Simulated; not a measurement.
Results of a calculation; reference values are marked as such.
Problem. The table gives one normalised radial function P(r) = r R(r) of Ac21+ in [Xe] 4f14 (r in bohr). Code: a radial shooting solver on a logarithmic mesh with Libxc functionals. Model: scalar-relativistic Kohn-Sham, LDA (Slater exchange, VWN5 correlation), spin-polarised, spherical densities, finite nucleus; Fermi nuclear charge, rms radius 5.6697 fm.

r              P
0.002148   0.2194
0.002797   0.2484
0.003672   0.2744
0.004781   0.2905
0.006275   0.2900
0.008171   0.2628
0.01064    0.1991
0.01397    0.0867
0.01819   -0.0665
0.02387   -0.2478
0.03108   -0.3962
0.04047   -0.4391
0.05312   -0.2904
0.06917    0.0530
0.0908     0.4651
0.1182     0.6232
0.154      0.2885
0.2021    -0.4375
0.2631    -0.8888
0.3454    -0.4755
0.4497     0.5872
0.5856     1.4084
0.7686     1.3512
1.001      0.7253
1.314      0.2053
1.711      0.0294
2.228      0.0017

Which n and l does it have? It may be an empty orbital.

Solution. n = 5, l = 0: the number of nodes gives n - l - 1 = 4, the rise at small r (about r^(l+1), flatter next to the nucleus through relativity) gives l, and the extent must fit the shell. The curve is that of 5s. 5s: eigenvalue -689.25 eV, 4 radial nodes at r = 0.0163, 0.0668, 0.173, 0.392 bohr, <r> = 0.679 bohr, 90 % of the charge inside 0.949 bohr.

The run behind this needed 0.22 s of wall time on one thread (processor not recorded).
